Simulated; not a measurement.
The numbers below are computed, except where a source is named.
Question: The table gives one normalised radial function P(r) = r R(r) (large component) of Ac55+ in [Ar] 3d10 4s2 4p4 (r in bohr). Code: a radial shooting solver on a logarithmic mesh with Libxc functionals. Model: Dirac Kohn-Sham, PBE, spin-unpolarised, spherical densities, point nucleus; open shells are shared between the two j in proportion to 2j + 1.

r	P
0.0008095	0.0709
0.001151	0.0979
0.00165	0.1385
0.002346	0.1976
0.003362	0.2886
0.004819	0.4257
0.006853	0.6224
0.009822	0.9023
0.01408	1.2513
0.02002	1.5839
0.02869	1.7144
0.0408	1.3174
0.05848	0.1115
0.08382	-1.6285
0.1192	-2.7994
0.1708	-2.4632
0.2448	-1.1324
0.3482	-0.2427
0.499	-0.0169
0.7096	-0.0003
1.017	0.0000

Which n and l does it have? It may be an empty orbital.

Answer: n = 3, l = 1: the number of nodes gives n - l - 1 = 1, the rise at small r points to l (for j = l - 1/2 the large component starts as r^gamma with gamma = sqrt(l^2 - (Z/c)^2) = 0.76 and the r^(l+1) term takes over further out; the orbital of l - 1 with the same j starts with the same power, but with a larger coefficient, and does not steepen), and the extent must fit the shell. The curve is that of 3p1/2; the two j differ most near the nucleus, where j = l - 1/2 has the larger amplitude, and in heavy atoms j = l - 1/2 is also the more compact. 3p1/2: eigenvalue -7535.0 eV, 1 radial node at r = 0.0600 bohr, <r> = 0.143 bohr, 90 % of the charge inside 0.216 bohr.

Cost: the calculation behind this took 0.11 s (wall time) on one thread (processor not recorded).
